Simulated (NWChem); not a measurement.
# BNH$_{4}$OCl$_{2}$; SMILES of its parts N.OB(Cl)Cl

```xyz
9

B     -0.3115     0.0002     0.1645
Cl     0.7920     1.4882    -0.0203
Cl     0.6711    -1.5784     0.0774
O     -1.2644     0.0698     1.1806
H     -0.8576     0.0714     2.0513
N     -1.2002    -0.0069    -1.1876
H     -1.8252    -0.8163    -1.1785
H     -0.5976    -0.0579    -2.0101
H     -1.7565     0.8501    -1.2321
```
Atoms are numbered in this order, from 1.

Program: NWChem. Pople sets run with spherical d functions. Structure relaxed at the PBE0/def2-SVP level. B3LYP is NWChem's, with the RPA form of VWN correlation. Vzz is the largest principal value of the second derivative of the potential at the nucleus (NWChem prints the opposite sign); η is the asymmetry. Non-relativistic.

```tsv
level	Vzz B1 (a.u.)	η B1	Vzz Cl3 (a.u.)	η Cl3	Vzz O4 (a.u.)	η O4	Vzz N6 (a.u.)	η N6
CAM-B3LYP/6-31G*	-0.108	0.69	2.036	0.14	1.420	0.83	-0.387	0.01
B3LYP/6-31G*	-0.105	0.72	2.036	0.15	1.426	0.83	-0.388	0.01
B3LYP/def2-SVP	-0.107	0.66	2.033	0.13	1.462	0.76	-0.427	0.02
```
